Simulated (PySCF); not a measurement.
Computed properties of BrHOS2W, SMILES [O]=[W](=[S])([SH])[Br], multiplicity 1

W(O)(S)(Br)(SH) (BrHOS₂W), SMILES [O]=[W](=[S])([SH])[Br], multiplicity 1. The structure is a stationary point at B3LYP-D3(BJ)/def2-SVP. The spin state was assumed, not searched. The def2 effective core potentials stand for the cores of W; spin–orbit coupling is left out. One conformer was computed; it need not be the lowest. All values are computed for the isolated molecule unless a solvent is named; none is compared with measurement here.

**Structure.** All 12 harmonic modes at B3LYP-D3(BJ)/def2-SVP (PySCF) are real, so it is a minimum. With heavy atoms numbered as in [W:1](=[O:2])(=[S:3])([Br:4])[SH:5], the shortest bond between them is W1–O2 at 1.705 Å and the longest W1–Br4 at 2.433 Å.

**Vibrations.** The strongest infrared lines (harmonic, unscaled, degenerate partners summed) lie at 1012 cm⁻¹ (114 km/mol, O 92 %, W 8 %), 547 cm⁻¹ (43 km/mol, S 82 %, W 16 %), 301 cm⁻¹ (33 km/mol, H 82 %, O 9 %). The softest mode is at 96 cm⁻¹ and the zero-point energy is 9.5 kcal/mol.

**Electronic structure.** CAM-B3LYP/def2-TZVP (PySCF) places the frontier levels at -9.37 and -2.42 eV, a gap of 6.95 eV, and gives a dipole moment of 2.00 D and a mean polarisability of 102.7 bohr³. PBE/def2-TZVP (PySCF) at the same geometry gives -6.87 and -4.01 eV, so its gap is 4.09 eV narrower. An orbital gap is neither the optical nor the fundamental gap.

**Excitations.** TDA-PBE0/def2-SVPD (PySCF) has S1 at 3.17 eV (391 nm, f = 0.000, dark); the most intense of the 10 singlets computed lies at 3.70 eV (f = 0.03). T1 (TDA) is at 2.79 eV, 0.38 eV under S1. TDA-PBE/def2-SVPD (PySCF) puts S1 at 3.01 eV. So the lowest vertical singlet excitation falls in the visible range (under 3.1 eV) with TDA-PBE, but not with TDA-PBE0.
